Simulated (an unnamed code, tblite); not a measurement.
Cost and result up the ladder for cis-[Co(NCS)2(en)2]+ (C₆H₁₆CoN₆S₂⁺) (31 atoms). The state is a singlet with charge 1. Geometry: PBE-D4/def2-SVP.

```xyz
31

Co   -0.0905    0.2435    0.0029
N     0.6430    1.8527    0.6844
C     0.5634    3.0373    0.4052
S     0.5324    4.6007    0.1116
N    -1.6674    1.0413   -0.6834
C    -2.3017    2.0576   -0.4511
S    -3.2012    3.3486   -0.2185
N     1.5130   -0.6675    0.8777
C     1.2551   -0.6589    2.3464
C    -0.2196   -0.9573    2.5729
N    -0.9878   -0.0091    1.7357
H     1.7390   -1.6233    0.5621
H     2.3442   -0.0891    0.6850
H     1.9056   -1.3730    2.8915
H     1.4863    0.3633    2.7055
H    -0.4705   -1.9914    2.2542
H    -0.4829   -0.8760    3.6487
H    -0.9485    0.9464    2.1299
H    -1.9859   -0.2547    1.6617
N     0.7728    0.5957   -1.7291
C     0.7630   -0.6297   -2.5593
C    -0.5778   -1.3121   -2.3322
N    -0.7779   -1.4706   -0.8631
H     0.1507    1.3178   -2.1312
H     1.7074    1.0236   -1.6557
H     0.9218   -0.4084   -3.6358
H     1.6015   -1.2815   -2.2340
H    -1.3938   -0.6577   -2.6971
H    -0.6417   -2.2791   -2.8718
H    -0.3628   -2.3584   -0.5411
H    -1.7891   -1.5307   -0.6720
```

The unnamed code on 2 threads of AMD EPYC 7R13 on a shared host and a share (18 GiB) of an NVIDIA H100 80GB HBM3; xTB runs through tblite on one thread. Times are rough, summed over both states, and most runs start from the orbitals of an earlier one. No level here is sound enough to serve as a yardstick. The other state is a triplet at its own geometry.

The xTB rows come from tblite. HSE06 is defined as in plane-wave codes, on full-range PBE exchange. Single mean-field runs in def2-TZVP are fitted with def2-universal-jkfit. The name describes the singlet; other states may take another shape.

Run but left out: B2PLYP/def2-TZVP (singlet: restricted singlet, unstable in another Hartree–Fock run and untested here).

xTB has no spin-polarisation term.

```json
{"level": "GFN2-xTB", "functions": "91", "wall time": "–", "triplet − singlet (eV)": "1.09", "remarks": "–"}
{"level": "GFN1-xTB", "functions": "107", "wall time": "–", "triplet − singlet (eV)": "1.13", "remarks": "–"}
{"level": "PBE-D4/def2-TZVP (with forces)", "functions": "587", "wall time": "9.2 s", "triplet − singlet (eV)": "0.69", "remarks": "restricted SCF unstable in HF (singlet)"}
{"level": "HSE06-D4/def2-TZVP", "functions": "587", "wall time": "11 s", "triplet − singlet (eV)": "0.57", "remarks": "restricted SCF unstable in HF (singlet)"}
{"level": "r2SCAN-D4/def2-TZVP", "functions": "587", "wall time": "11 s", "triplet − singlet (eV)": "0.68", "remarks": "restricted SCF unstable in HF (singlet)"}
{"level": "PBE0-D4/def2-TZVP (with forces)", "functions": "587", "wall time": "13 s", "triplet − singlet (eV)": "0.59", "remarks": "restricted SCF unstable in HF (singlet)"}
{"level": "ωB97M-V/def2-TZVP", "functions": "587", "wall time": "20 s", "triplet − singlet (eV)": "0.84", "remarks": "restricted SCF unstable in HF (singlet)"}
```
